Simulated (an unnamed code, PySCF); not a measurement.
Here is a job for PySCF.
```python
from pyscf import gto, scf, dft

mol = gto.Mole()
mol.atom = '''
    Ga    1.49344087   -0.01219312    0.00487667
    Ga   -1.49344087    0.01219312   -0.00487667
    F     0.00997629    1.22366173    0.00435718
    F     2.24652535   -0.02381665    1.54492966
    F     2.25665567   -0.01294933   -1.53022501
    F    -0.00997629   -1.22366173   -0.00435718
    F    -2.25665567    0.01294933    1.53022501
    F    -2.24652535    0.02381665   -1.54492966
'''
mol.basis = 'sto-3g'
mol.verbose = 3
mol.build()

mf = dft.RKS(mol)
mf.xc = 'pbe'
mf.grids.atom_grid = (99, 590)
mf.grids.prune = None
mf.kernel()
```

Write the same job for the unnamed code.

One answer among several that fit: 
Unnamed-code input:
```yaml
crystal:
  periodic: [false, false, false]
  atoms:
    - {symbol: Ga, position_ang: [1.49344087, -0.01219312, 0.00487667]}
    - {symbol: Ga, position_ang: [-1.49344087, 0.01219312, -0.00487667]}
    - {symbol: F, position_ang: [0.00997629, 1.22366173, 0.00435718]}
    - {symbol: F, position_ang: [2.24652535, -0.02381665, 1.54492966]}
    - {symbol: F, position_ang: [2.25665567, -0.01294933, -1.53022501]}
    - {symbol: F, position_ang: [-0.00997629, -1.22366173, -0.00435718]}
    - {symbol: F, position_ang: [-2.25665567, 0.01294933, 1.53022501]}
    - {symbol: F, position_ang: [-2.24652535, 0.02381665, -1.54492966]}
basis:
  gaussian:
    orbitals: STO-3G
hamiltonian:
  xc: pbe
accuracy: high
```

Both were run: PySCF gave -4393.733101 Eh and the unnamed code -4393.733084 Eh, 0.018 mEh apart.
